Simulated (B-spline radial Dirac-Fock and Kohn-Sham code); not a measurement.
The computed values come from a radial B-spline solver: relaxed Dirac-Fock hole states (ΔSCF) with Breit and QED corrections and a finite nucleus. Free neutral atoms.

Task: Order these X-ray lines by photon energy, lowest first.
A. Hf Lβ3
B. Lu Lα2
C. Pb Lβ4
D. Bk Lη
E. U Lβ15
F. Am Lβ2

Result: B (7604.1 eV), A (9165.5 eV), C (12307.9 eV), E (16381.5 eV), F (17672.4 eV), D (17816.7 eV).
